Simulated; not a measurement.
Reaction (silylene formation by 1,1-elimination): `C[SiH](N)[AlH][Cl]` → `[CH3][AlH][Cl]` + `N[SiH]`

Gas-phase electronic energies from the program, PBE0-D4/def2-TZVP geometries. CCSD(T)/CBS adds triple-zeta CCSD(T) − MP2 to the extrapolated MP2 energy (def2 sets, frozen cores). This one scheme is used for every species. Functionals use def2-TZVPP. B3LYP here is the variant with VWN-RPA as its local correlation; programs differ in this. Each species was taken in one conformer, which may not be the lowest.

Q: Is it downhill or uphill in electronic energy at CCSD(T)/CBS, and by how much? (Estimate.)

A: The calculation gave: Uphill: ΔE = +145.3 kJ/mol.

Q: What do these levels give: PBE-D4, PBE0-D4, B3LYP-D4, ωB97M-V, B2PLYP, B3LYP? (An estimate is asked.)

A: the program gave: PBE-D4 150.3, PBE0-D4 161.4, B3LYP-D4 138.4, ωB97M-V 132.6, B2PLYP 132.7, B3LYP 122.3 kJ/mol.

Largest T1 diagnostic among the species: 0.015.

The D4 term adds +16.0 kJ/mol with B3LYP and +9.1 kJ/mol with PBE0; it sums over pairs of atoms, weighted by their polarisabilities, and B3LYP, whose exchange is more repulsive, gets the larger term. From PBE to PBE0 (25 % exact exchange), in def2-TZVPP and without D4, ΔE moves by +12.1 kJ/mol.

Wall times of runs on species here (5 to 12 atoms): PBE-D4/def2-TZVPP single point (3 runs), 1 to 3.1 s each on 2 to 4 threads; PBE0-D4/def2-TZVP vibrational analysis (2 runs), 22 to 58 s each on 2 threads. They ran on AMD EPYC 7R13 or Arm Neoverse V1 (where recorded). Some hosts were shared, and the program was a development build.
